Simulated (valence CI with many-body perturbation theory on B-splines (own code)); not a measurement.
**E1 transitions of Og CXII**

Level of theory: valence CI with perturbative core correlation (CI+MBPT): five valence electrons over a frozen Dirac-Fock core [He], radial functions for each j: 11 s, 11 p, 10 d, 8 f, 5 g, 2 h, with the one-electron correlation potential Σ1, the two-electron term Σ2, the three-electron term Σ3, Breit, model QED; selected CI, second order for the rest, scaled by the run's own slope (own B-spline code, finite nucleus).

No measured spectrum was set against this ion. As an estimate, large intervals hold to a few tenths of a per cent, small ones and those within an open d or f shell to about a per cent. Among the levels kept, up to 5000 cm⁻¹ of a level comes from second order outside the variational space, and about a tenth of that is noise between levels of different J, which matters for small intervals. The start configuration was taken from a lighter ion of the sequence.

Lines 51 to 100 of 600 in falling wavelength, among levels below 41807 eV, chosen from the strongest by gf and those to the six lowest levels. Wavelengths and rates use the calculated energies. Electric multipoles are in the length gauge, E1 and E2 with the static RPA response of the core. Weak lines are less certain than strong ones. Lines between different terms over intervals too small for the method are left out, as are lines whose strength nearly cancels. The highest levels of a list are the least certain.

Levels are named by their leading jj configuration (3d3/2^4 stands for four electrons in 3d with j = 3/2), which in mixed levels can hold well under half, so a name can repeat and another be missing. Letters in brackets count levels of one name in rising energy.

```csv
λ vac (Å),Upper,Lower,A (s⁻¹),log gf,Branch %
33.24,(2s^2 2p1/2^2 4f5/2) J=5/2,(2s^2 2p1/2^2 4d3/2) J=3/2,4.24e+11,-0.38,0.0
31.06,(2s 2p1/2 2p3/2^3) J=5/2,(2s^2 2p3/2^3) J=3/2,9.41e+09,-2.09,0.0
29.99,(2s^2 2p1/2^2 4d5/2) J=5/2,(2s^2 2p1/2^2 4p3/2) J=3/2,9.62e+11,-0.11,0.0
29.10,(2s 2p1/2^2 2p3/2 3d3/2) J=7/2,(2s^2 2p1/2 2p3/2 3d3/2) J=5/2 [b],1.01e+10,-1.99,0.0
28.99,(2s 2p1/2^2 2p3/2 3d5/2) J=9/2,(2s^2 2p1/2 2p3/2 3d5/2) J=9/2,8.83e+09,-1.95,0.1
28.77,(2s 2p1/2^2 2p3/2 3d5/2) J=7/2,(2s^2 2p1/2 2p3/2 3d5/2) J=7/2 [b],8.23e+09,-2.09,0.0
28.72,(2s 2p1/2^2 2p3/2 3d5/2) J=9/2,(2s^2 2p1/2 2p3/2 3d5/2) J=7/2 [a],1.67e+10,-1.68,0.2
28.65,(2s 2p1/2^2 2p3/2 3d5/2) J=7/2,(2s^2 2p1/2 2p3/2 3d5/2) J=5/2 [b],1.25e+10,-1.91,0.0
28.22,(2s 2p1/2^2 2p3/2 3d3/2) J=5/2 [a],(2s^2 2p1/2 2p3/2 3d3/2) J=3/2 [a],7.09e+09,-2.29,0.0
28.11,(2s 2p1/2^2 2p3/2 3s) J=5/2,(2s^2 2p1/2 2p3/2 3s) J=5/2,1.06e+10,-2.12,0.0
27.95,(2s 2p1/2^2 2p3/2 3p3/2) J=7/2,(2s^2 2p1/2 2p3/2 3p3/2) J=7/2,1.00e+10,-2.03,0.0
27.94,(2s 2p1/2^2 2p3/2 3p3/2) J=7/2,(2s^2 2p1/2 2p3/2 3p3/2) J=5/2 [a],1.19e+10,-1.95,0.0
27.92,(2s 2p1/2^2 2p3/2 3p3/2) J=5/2 [a],(2s^2 2p1/2 2p3/2 3p3/2) J=3/2 [b],9.95e+09,-2.16,0.0
27.91,(2s 2p1/2^2 2p3/2 3p3/2) J=5/2 [a],(2s^2 2p1/2 2p3/2 3p3/2) J=5/2 [b],8.21e+09,-2.24,0.0
27.89,(2s 2p1/2^2 2p3/2 3d3/2) J=7/2,(2s^2 2p1/2 2p3/2 3d3/2) J=7/2,9.65e+09,-2.05,0.0
27.83,(2s 2p1/2^2 2p3/2 3s) J=5/2,(2s^2 2p1/2 2p3/2 3s) J=3/2 [a],8.26e+09,-2.24,0.0
27.70,(2s 2p1/2^2 2p3/2 3d3/2) J=5/2 [a],(2s^2 2p1/2 2p3/2 3d3/2) J=5/2 [a],1.09e+10,-2.12,0.0
27.54,(2s 2p1/2^2 2p3/2 3d5/2) J=5/2,(2s^2 2p1/2 2p3/2 3d5/2) J=5/2 [a],1.08e+10,-2.13,0.0
27.53,(2s 2p1/2^2 2p3/2 3d5/2) J=5/2,(2s^2 2p1/2 2p3/2 3d5/2) J=3/2 [a],1.17e+10,-2.10,0.0
26.46,(2s 2p1/2^2 2p3/2 3p3/2) J=3/2 [a],(2s^2 2p1/2 2p3/2 3p3/2) J=1/2 [a],1.15e+10,-2.32,0.0
26.46,(2s 2p1/2^2 2p3/2 3p3/2) J=3/2 [a],(2s^2 2p1/2 2p3/2 3p3/2) J=3/2 [a],1.37e+10,-2.24,0.0
26.41,(2s 2p1/2^2 2p3/2 3p1/2) J=5/2,(2s^2 2p1/2 2p3/2 3p1/2) J=5/2,1.26e+10,-2.10,0.0
26.41,(2s 2p1/2^2 2p3/2 3p1/2) J=5/2,(2s^2 2p1/2 2p3/2 3p1/2) J=3/2 [a],6.28e+09,-2.40,0.0
26.22,(2s 2p1/2^2 2p3/2 3d5/2) J=3/2,(2s^2 2p1/2 2p3/2 3d5/2) J=5/2 [a],1.69e+10,-2.16,0.0
26.01,(2s 2p1/2^2 2p3/2 3d3/2) J=5/2 [b],(2s^2 2p1/2^2 6g7/2) J=7/2,7.32e+09,-2.35,0.0
25.70,(2s 2p1/2^2 2p3/2 3p1/2) J=3/2 [a],(2s^2 2p1/2 2p3/2 3p1/2) J=1/2,1.71e+10,-2.17,0.0
25.70,(2s 2p1/2^2 2p3/2 3p1/2) J=3/2 [a],(2s^2 2p1/2 2p3/2 3p1/2) J=3/2 [a],1.74e+10,-2.16,0.0
24.37,(2s 2p1/2^2 2p3/2^2) J=5/2,(2s^2 2p1/2 2p3/2^2) J=5/2,1.73e+10,-2.03,0.0
24.15,(2s 2p1/2^2 2p3/2 3p1/2) J=3/2 [b],(2s^2 2p1/2 2p3/2 3p1/2) J=3/2 [b],1.10e+10,-2.42,0.0
24.08,(2s 2p1/2^2 2p3/2^2) J=5/2,(2s^2 2p1/2 2p3/2^2) J=3/2,2.10e+10,-1.96,0.0
23.90,(2s 2p1/2^2 2p3/2 3p3/2) J=1/2 [a],(2s^2 2p1/2 2p3/2 3p3/2) J=3/2 [a],2.61e+10,-2.35,0.0
23.42,(2s^2 2p1/2^2 6d3/2) J=3/2,(2s^2 2p1/2^2 6p1/2) J=1/2,7.73e+12,0.41,1.2
23.34,(2s^2 2p1/2^2 6p3/2) J=3/2,(2s^2 2p1/2^2 6s) J=1/2,8.66e+12,0.45,5.9
23.13,(2s^2 2p1/2 2p3/2 3d3/2) J=3/2 [a],(2s^2 2p1/2^2 6p1/2) J=1/2,8.97e+11,-0.54,0.0
21.73,(2s 2p1/2 2p3/2^3) J=3/2 [b],(2s^2 2p3/2^3) J=3/2,1.94e+10,-2.26,0.0
21.63,(2s 2p1/2^2 2p3/2 3p3/2) J=1/2 [b],(2s^2 2p1/2 2p3/2 3p3/2) J=1/2 [b],3.02e+10,-2.37,0.0
21.50,(2s 2p1/2 2p3/2^3) J=1/2,(2s^2 2p3/2^3) J=3/2,2.78e+10,-2.41,0.0
21.05,(2p1/2^2 2p3/2^3) J=3/2,(2s 2p1/2 2p3/2^3) J=1/2,2.41e+10,-2.19,0.0
20.83,(2p1/2^2 2p3/2^3) J=3/2,(2s 2p1/2 2p3/2^3) J=3/2 [b],3.51e+10,-2.04,0.0
20.65,(2s 2p1/2^2 2p3/2 3d3/2) J=3/2 [b],(2s^2 2p1/2 2p3/2 3d3/2) J=3/2 [b],1.71e+10,-2.36,0.0
20.56,(2s 2p1/2^2 2p3/2^2) J=1/2,(2s^2 2p1/2 2p3/2^2) J=1/2,6.26e+10,-2.10,0.0
20.30,(2s 2p1/2^2 2p3/2 3d3/2) J=5/2 [b],(2s^2 2p1/2 2p3/2 3d3/2) J=5/2 [b],1.43e+10,-2.28,0.0
19.90,(2s 2p1/2^2 2p3/2 3p3/2) J=3/2 [b],(2s^2 2p1/2 2p3/2 3p3/2) J=5/2 [b],4.55e+10,-1.97,0.0
19.85,(2s 2p1/2^2 2p3/2 3s) J=1/2,(2s^2 2p1/2 2p3/2 3s) J=3/2 [b],4.60e+10,-2.27,0.0
19.70,(2s 2p1/2^2 2p3/2 3d3/2) J=5/2 [b],(2s^2 2p1/2 2p3/2 3d3/2) J=7/2,4.85e+10,-1.77,0.0
19.50,(2s 2p1/2^2 2p3/2 3d3/2) J=3/2 [b],(2s^2 2p1/2 2p3/2 3d3/2) J=5/2 [a],3.64e+10,-2.08,0.0
19.44,(2s 2p1/2^2 2p3/2 3d3/2) J=5/2 [b],(2s^2 2p1/2^2 6d3/2) J=3/2,2.95e+10,-2.00,0.0
19.15,(2s 2p1/2^2 2p3/2 3p3/2) J=5/2 [b],(2s^2 2p1/2 2p3/2 3p3/2) J=7/2,4.75e+10,-1.81,0.0
19.15,(2s 2p1/2^2 2p3/2 3p3/2) J=5/2 [b],(2s^2 2p1/2 2p3/2 3p3/2) J=5/2 [a],1.35e+10,-2.35,0.0
18.85,(2s 2p1/2^2 2p3/2 3p1/2) J=1/2,(2s^2 2p1/2 2p3/2 3p1/2) J=3/2 [a],4.12e+10,-2.36,0.0
```

How does gf follow from A for the line at 19.70 Å?

gf = 1.4992 × (2J+1)_upper × A / σ², with σ = 5075971 cm⁻¹ and 2J+1 = 6: gf = 0.0169.

Timing: the calculation behind this took 81 s of wall time on one thread of Arm Neoverse V1. The host was shared with other jobs, which can slow a run.
